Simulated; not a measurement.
The curium ion Cm+ inside a hard spherical wall (all orbitals vanish at R), configuration held at [Rn] 5f7 7s2 and not refilled when levels cross. All-electron calculation, scalar-relativistic Kohn-Sham, r2SCAN, spin-polarised, spherical densities, finite nucleus; open shells are filled with parallel spins first (spin-orbit coupling, left out, can overturn this in heavy ions); meta-GGA in the generalised Kohn-Sham scheme; Fermi nuclear charge, rms radius 5.8153 fm. Program: a radial shooting solver on a logarithmic mesh with Libxc functionals. Eigenvalues in eV for spin up, with the zero of energy where the potential of the charges vanishes at infinity; a dash marks a level that is unbound or too diffuse for the functional's potential to be trusted. A positive occupied level is held by the wall or, in an anion where self-interaction has pushed it up, behind a barrier. The pressure on the wall is -dE/dV.

R (bohr)  E (hartree)  kinetic (hartree)    e(6s)    e(6p)    e(5f)    e(7s)  e(6d, empty)  e(7p, empty)  pressure (GPa)
free      -31203.0582          37341.158  -66.878  -35.779  -16.633  -10.781        -9.077        -5.665               0
20        -31203.0582          37341.158  -66.878  -35.779  -16.633  -10.781        -9.077        -5.665        < 0.0001
15        -31203.0582          37341.158  -66.878  -35.779  -16.633  -10.781        -9.077        -5.665        < 0.0001
10        -31203.0580          37341.161  -66.863  -35.764  -16.618  -10.769        -9.064        -5.622         0.00794
4         -31202.3506          37344.836  -61.341  -30.632  -10.929    0.419        -2.447        14.131             147
3.5       -31201.5710          37348.500  -57.979  -27.365   -7.207   10.163         2.594        28.646             444
3         -31199.6439          37357.094  -51.648  -20.572    0.041   30.833        13.064        56.891            1560
2         -31177.2388          37442.219   -4.191   40.056   48.007   196.83        100.07        256.59           35300
1.5       -31108.1850          37677.234   121.72   200.42   139.94   550.33        300.43        652.59          287000

Time and hardware: 9 timed runs behind this took 0.34 to 0.48 s of wall time each (median 0.39 s), on one thread (processor not recorded).
